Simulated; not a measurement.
BClF, SMILES `F[B-]Cl` (charge -1, multiplicity 1).

Cartesian coordinates (Å):
```xyz
3

F     -1.1906    -0.3599     0.0000
B     -0.3401     0.6695     0.0000
Cl     1.5307    -0.3096     0.0000
```
Charge -1, spin multiplicity 1.

### Question
Give the natural occupations of the active orbitals, the CASSCF energy and the corrected energy for frozen-core SC-NEVPT2@CASSCF(2e,2o)/aug-cc-pVTZ // B3LYP-D3(BJ)/def2-TZVPD.

### Answer

natural occupations: 1.91, 0.09
CASSCF energy: -583.7574 Ha
corrected energy: -584.2891 Ha
